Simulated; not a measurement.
A set of 12 reactions (ligand exchange), with CCSD(T)/CBS values in kJ/mol:

```
                                                                                   reaction      ΔE
                   `[GeH3][NH]C1=C[SiH2]1` + `NB(O)Cl` → `NB(Cl)[O][GeH3]` + `NC1=C[SiH2]1`    -5.4
                     `N[SiH2]N[SiH](N)F` + `[SH][GeH3]` → `N[SiH2][S][GeH3]` + `N[SiH](N)F`    -1.6
                                                    `BN=C=C` + `N=C=N` → `BN=C=N` + `C=C=N`     8.7
                                                  `BC1=CC1` + `CCNC` → `BN(C)CC` + `C1=CC1`   -96.1
                 `[CH3][SnH2][BH][SiH3]` + `CN[SiH3]` → `CN([SiH3])B[SiH3]` + `[CH3][SnH3]`  -145.6
`N[Si@H](Cl)/C=C\[Si@@H](N)Cl` + `N[SiH](O)O` → `N[Si@H](Cl)O[Si@@H](N)O` + `C=C[SiH](N)Cl`  -129.2
                                                     `C=C(F)BCl` + CH₃SH → `CSBCl` + `C=CF`   -64.5
                        `C[CH2][SnH]([F])[F]` + `O[SiH3]` → `[F][SnH]([F])[O][SiH3]` + `CC`   -48.9
                                        `BN[Si](C)(O)F` + `CNBN` → `BNBNC` + `C[Si](N)(O)F`    14.7
                        `O[SiH](O)[SiH2]Cl` + `C[SiH2]N` → `C[SiH2]N[SiH](O)O` + `[SiH3]Cl`  -101.0
                          `F[Si](Cl)(Cl)[O][GeH3]` + HCl → `F[Si](Cl)(Cl)Cl` + `[OH][GeH3]`    47.0
                                                 `N[SiH](F)BCl` + NH₃ → `NBCl` + `N[SiH2]F`  -161.1
```

Computed with an electronic-structure code on PBE0-D4/def2-TZVP structures; ΔE is electronic, products minus reactants. CBS: MP2 limit from def2 TZ/QZ plus the TZ coupled-cluster correction, frozen cores. This one scheme is used for every species. Functionals use def2-TZVPP. B3LYP here is the variant with VWN-RPA as its local correlation; programs differ in this. Elements past krypton have def2 core potentials. For Ge, Sn outer-core shells are correlated without core-valence functions, which leaves a few kJ/mol of doubt a bond. Scalar relativity is left out up to krypton. Each species was taken in one conformer, which may not be the lowest.

Give the mean, mean absolute and largest difference (level minus CCSD(T)/CBS, kJ/mol) for: PBE-D4, PBE0-D4, B3LYP-D4, ωB97X-V, ωB97M-V, B2PLYP, PBE, B3LYP, HF/def2-TZVPP, MP2/def2-TZVPP, SCS-MP2/def2-TZVPP, CCSD(T)/def2-TZVPP, MP2/CBS(def2), CCSD/CBS(def2). (An estimate is asked.)

The calculation gave: 
| level | mean | mean absolute | largest |
| --- | --- | --- | --- |
| PBE-D4 | 4.2 | 8.8 | 22.5 |
| PBE0-D4 | 2.3 | 5.3 | 14.2 |
| B3LYP-D4 | 0.3 | 3.7 | -7.6 |
| ωB97X-V | -0.5 | 2.8 | -4.7 |
| ωB97M-V | -1.1 | 3.5 | -9.1 |
| B2PLYP | -1.8 | 3.0 | -9.4 |
| PBE | 3.4 | 8.5 | 23.5 |
| B3LYP | -1.0 | 4.1 | -9.5 |
| HF/def2-TZVPP | -6.1 | 12.9 | -32.2 |
| MP2/def2-TZVPP | -1.4 | 4.0 | -9.4 |
| SCS-MP2/def2-TZVPP | -2.1 | 3.4 | -8.9 |
| CCSD(T)/def2-TZVPP | 0.0 | 2.3 | -6.5 |
| MP2/CBS(def2) | -1.4 | 3.4 | -7.0 |
| CCSD/CBS(def2) | -0.5 | 2.2 | -6.1 |

The largest T1 diagnostic in the set is 0.017, for `N=C=N` (customary mark 0.02).

CCSD(T)/CBS is a level of theory with its own doubt, and the functionals carry their triple-zeta basis error, so these figures describe this set and don't rank the functionals.

Wall-clock times of runs on species here (2 to 16 atoms): PBE0-D4/def2-TZVPP single point (48 runs), 0.2 to 17 s each on 2 to 4 threads, plus one NVIDIA H100 GPU for 6 of the runs; B3LYP-D4/def2-TZVPP single point (48 runs), 0.25 to 17 s each on 2 to 4 threads, plus one NVIDIA H100 GPU for 6 of the runs; B97M-V/def2-TZVPP single point (40 runs), 0.7 to 23 s each on 2 to 4 threads, plus one NVIDIA H100 GPU for 2 of the runs; wB97M-V/def2-TZVPP single point (48 runs), 0.8 to 31 s each on 2 to 4 threads, plus one NVIDIA H100 GPU for 6 of the runs; PBE0-D4/def2-TZVP relaxation (48 runs), 0.65 s to 4 min each on 2 to 4 threads, plus one NVIDIA H100 GPU for 7 of the runs; PBE0-D4/def2-TZVP vibrational analysis (40 runs), 1.5 s to 17 min each on 2 to 4 threads, plus one NVIDIA H100 GPU for 2 of the runs. They ran on various AMD EPYC, Arm Neoverse and Intel Xeon processors (where recorded). Some hosts and some GPUs were shared, so the times are rough. The program was a development build.
